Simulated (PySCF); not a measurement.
# Simulated characterisation data

[PySCF 2.14.0 with density-fitted response routines: σ from GIAO-PBE0/pcSseg-1; GFN2-xTB structure; non-relativistic Hamiltonian; isolated molecule; single conformer; equivalent nuclei averaged]

Scale: $^{1}$H (σref 31.72) and $^{13}$C (σref 186.93) against TMS (reference shieldings calculated alike). Where no couplings were computed, multiplicities follow the n + 1 count of equivalent neighbours, and m marks all less simple cases (inequivalent or close neighbours, rings, F or P nearby). Shifts are as computed. Against solution values, carbons near 30 ppm lie about +3 ppm off and those near 130 ppm about +5 ppm; carbons on Cl a further +6 ppm (rms about the fit 2.1 ppm; single classes can miss by 10 ppm). Of 1328 compounds with measured shifts, 309 miss one by over three times the rms of a fit or turn the order of signals round; such compounds aren't used in these exercises. Signals without a measured value on file couldn't be tested in this way; 1H shifts scatter by 0.2 ppm about their fit, and single ones miss by 0.5 ppm. Carbons bonded to Cl come out too deshielded.

Compound 1 (C7H9Cl). $^{1}$H NMR (400 MHz, computed): δ 6.43 (m, 1H), 6.31 (m, 1H), 2.69 (m, 1H), 2.02 (m, 1H), 2.02 (m, 1H), 1.76 (m, 1H), 1.58 (m, 1H), 1.47 (m, 1H), 1.26 (m, 1H). $^{13}$C{$^{1}$H} NMR (computed): δ 148.8, 144.2, 77.2, 61.9, 43.7, 37.7, 30.6. Structure: SMILES C1[C@@H]2C=C[C@](Cl)(C1)C2.

Compound 2 (C7H9Cl). $^{1}$H NMR (400 MHz, computed): δ 6.06 (d, 1H), 2.78 (m, 1H), 2.58 (m, 1H), 1.83 (m, 1H), 1.74 (m, 1H), 1.61 (m, 1H), 1.31 (m, 1H), 1.22 (m, 1H), 1.06 (m, 1H). $^{13}$C{$^{1}$H} NMR (computed): δ 152.6, 138.2, 53.0, 52.2, 46.1, 28.9, 27.1. Structure: `ClC1=C[C@@H]2CC[C@H]1C2`.

Compound 3 (C7H9Cl). $^{1}$H NMR (400 MHz, computed): δ 5.91 (s, 1H), 5.79 (t, 1H), 2.32 (m, 2H), 2.03 (m, 2H), 1.96 (s, 3H). $^{13}$C{$^{1}$H} NMR (computed): δ 147.1, 142.0, 129.3, 125.5, 30.6, 27.9, 26.3. Structure: SMILES CC1=CC(Cl)=CCC1.

Compound 4 (C7H9Cl). $^{1}$H NMR (400 MHz, computed): δ 6.55 (m, 1H), 6.50 (m, 1H), 6.48 (m, 1H), 5.94 (q, 1H), 5.45 (m, 1H), 5.32 (m, 1H), 1.94 (d, 3H). $^{13}$C{$^{1}$H} NMR (computed): δ 143.7 (CH), 143.5 (C), 138.3 (CH), 137.6 (CH), 137.2 (CH), 120.7 (CH2), 19.2 (CH3). Structure: `C(C=C)(/C=C\Cl)=C/C`.

Time and hardware: 4 timed runs behind this (PBE0/pcSseg-1 NMR shielding; inputs of 17 atoms) took 26 s to 2.8 min of wall time each, on one thread of various Arm Neoverse and Intel Xeon processors (where recorded). Some hosts were shared with other jobs, which can slow a run.
